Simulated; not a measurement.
Reactions of C6H12 (`C=CC(C)CC`).

Computed with an electronic-structure code on PBE0-D4/def2-TZVP structures; ΔE is electronic, products minus reactants. CCSD(T)/CBS adds triple-zeta CCSD(T) − MP2 to the extrapolated MP2 energy (def2 sets, frozen cores). This one scheme is used for every species. Functionals use def2-TZVPP. def2 core potentials past Kr. For Ga, Ge, In outer-core shells are correlated without core-valence functions, which leaves a few kJ/mol of doubt a bond. Scalar relativity is left out up to krypton. One conformer a species, not always the lowest.

```json
{"reaction": "`C=CC(C)CC` + `C=CS` → `C=CSCC` + `C=CCC`", "B2PLYP (kJ/mol)": "-3", "CCSD(T)/CBS(def2) (kJ/mol)": "1"}
{"reaction": "`C=CC(C)CC` + `N[SiH](N)O` → `CO[SiH](N)N` + `C=CC(C)C`", "B2PLYP (kJ/mol)": "54", "CCSD(T)/CBS(def2) (kJ/mol)": "60"}
{"reaction": "`C=CC(C)CC` + `[NH2][GeH3]` → `C=C[NH][GeH3]` + `CCCC`", "B2PLYP (kJ/mol)": "3", "CCSD(T)/CBS(def2) (kJ/mol)": "15"}
{"reaction": "`C=CC(C)CC` + HCl → `CCC(C)Cl` + `C=C`", "B2PLYP (kJ/mol)": "16", "CCSD(T)/CBS(def2) (kJ/mol)": "20"}
{"reaction": "`C=CC(C)CC` + `[Cl][AlH][Cl]` → `C[CH2][Al]([Cl])[Cl]` + `C=CCC`", "B2PLYP (kJ/mol)": "-34", "CCSD(T)/CBS(def2) (kJ/mol)": "-28"}
{"reaction": "`C=CC(C)CC` → `C1CCCCC1`", "B2PLYP (kJ/mol)": "-48", "CCSD(T)/CBS(def2) (kJ/mol)": "-56"}
{"reaction": "`C=CC(C)CC` + `O[SiH2]N[SiH2]Cl` → `CN([SiH2]O)[SiH2]Cl` + `C=CC(C)C`", "B2PLYP (kJ/mol)": "49", "CCSD(T)/CBS(def2) (kJ/mol)": "49"}
{"reaction": "`C=CC(C)CC` + `BNC` → `BN(C)C=C` + `CCCC`", "B2PLYP (kJ/mol)": "-1", "CCSD(T)/CBS(def2) (kJ/mol)": "4"}
{"reaction": "`C=CC(C)CC` + `[NH2][InH2]` → `C[NH][InH2]` + `C=CCCC`", "B2PLYP (kJ/mol)": "42", "CCSD(T)/CBS(def2) (kJ/mol)": "48"}
{"reaction": "`C=CC(C)CC` + `[OH][Ga]([F])[SH]` → `C[O][Ga]([F])[SH]` + `C=CCCC`", "B2PLYP (kJ/mol)": "59", "CCSD(T)/CBS(def2) (kJ/mol)": "68"}
```

Largest T1 diagnostic: 0.016, for `C[NH][InH2]`.

Wall-clock times of runs on species here (2 to 18 atoms): PBE0-D4/def2-TZVPP single point (25 runs), 0.2 to 17 s each on 2 to 4 threads, plus one NVIDIA H100 GPU for 5 of the runs; PBE0-D4/def2-TZVP vibrational analysis (16 runs), 1.5 s to 3.2 min each on 2 to 4 threads, plus one NVIDIA H100 GPU for one of the runs. They ran on various AMD EPYC, Arm Neoverse and Intel Xeon processors (where recorded). Some hosts and some GPUs were shared with other jobs. The program was a development build.
